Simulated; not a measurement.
The magnesium ion Mg2+, configuration [Ne]. All-electron calculation, non-relativistic Kohn-Sham, SCAN, spin-polarised, spherical densities, point nucleus; meta-GGA in the generalised Kohn-Sham scheme. Program: a radial shooting solver on a logarithmic mesh with Libxc functionals.

Radial electron density D(r) = 4 pi r^2 rho(r):

```
   r/bohr * D(r) (the largest magnitude, 13.2, reaches the edge; | marks zero)
 0.006963 | *
 0.008505 |  *
  0.01047 |    *
  0.01279 |      *
  0.01562 |         *
  0.01923 |            *
  0.02349 |                 *
  0.02892 |                       *
  0.03533 |                              *
  0.04349 |                                     *
  0.05312 |                                            *
  0.06541 |                                                   *
  0.07989 |                                                      *
  0.09836 |                                                      *
   0.1201 |                                                 *
   0.1479 |                                          *
   0.1807 |                                   *
   0.2207 |                              *
   0.2717 |                               *
   0.3318 |                                    *
   0.4086 |                                          *
    0.499 |                                             *
   0.6144 |                                          *
   0.7504 |                                 *
   0.9239 |                     *
    1.128 |           *
    1.389 |    *
    1.697 | *
    2.089 *
    2.552 *
```

D(r) has 2 maxima, at r = 0.0872, 0.499 bohr, and minima at 0.241 bohr, inside which lie 2.22 electrons.

Cost: the run behind this needed 0.09 s of wall time on one thread (processor not recorded).
